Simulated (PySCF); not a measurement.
A series of related molecules.

All values: PBE0/def2-SVPD (PySCF) at GFN2-xTB geometries, gas phase, one conformer each. Core orbitals are frozen in the response; Δα² is half the sum of the squared differences of the principal polarisabilities.

Question: Rank by mean static polarisability, highest first.
A. `FC(F)(F)SC([SiH3])[SiH3]`
B. `C[C@H]([SiH3])OC(F)(F)F`
C. `[Si](F)(F)(F)OC([SiH3])[SiH3]`
D. `C([SiH3])OC(F)(F)F`

Answer: A (14.91 Å³), C (13.40 Å³), B (10.55 Å³), D (8.82 Å³).

Question: Rank by HOMO energy, lowest first.
A. `C[C@H]([SiH3])OC(F)(F)F`
B. `F[Si](F)(F)OC([SiH3])[SiH3]`
C. `FC(F)(F)SC([SiH3])[SiH3]`
D. `FC(OC[SiH3])(F)F`

Answer: D (-9.65 eV), A (-8.82 eV), B (-8.43 eV), C (-7.25 eV).

All values together:

| SMILES | formula | μ (D) | HOMO (eV) | LUMO (eV) | α (Å³) | Δα (Å³) | electrons | α per electron (Å³) |
| --- | --- | --- | --- | --- | --- | --- | --- | --- |
| F[Si](F)(F)OC([SiH3])[SiH3] | CH7F3OSi3 | 2.89 | -8.43 | -0.39 | 13.40 | 2.69 | 90 | 0.149 |
| C[C@H]([SiH3])OC(F)(F)F | C3H7F3OSi | 2.93 | -8.82 | 0.17 | 10.55 | 2.17 | 74 | 0.143 |
| FC(F)(F)OC[SiH3] | C2H5F3OSi | 2.77 | -9.65 | 0.11 | 8.82 | 2.33 | 66 | 0.134 |
| FC(F)(F)SC([SiH3])[SiH3] | C2H7F3SSi2 | 2.16 | -7.25 | -0.54 | 14.91 | 2.78 | 90 | 0.166 |

Conformers: `[F:1][Si:2]([F:3])([F:4])[O:5][CH:6]([SiH3:7])[SiH3:8]` with Si2–O5–C6–Si7 -101°; `[CH3:1][C@H:2]([SiH3:3])[O:4][C:5]([F:6])([F:7])[F:8]` with C1–C2–O4–C5 -96°; `[F:1][C:2]([F:3])([F:4])[O:5][CH2:6][SiH3:7]` with C2–O5–C6–Si7 180°; `[F:1][C:2]([F:3])([F:4])[S:5][CH:6]([SiH3:7])[SiH3:8]` with C2–S5–C6–Si7 57°.

Timing: 4 timed runs behind this (TDDFT PBE0/def2-SVPD; inputs of 12 to 15 atoms) took 57 s to 1.7 min of wall time each, on one thread of Arm Neoverse N1. The hosts were shared, so the times are rough.
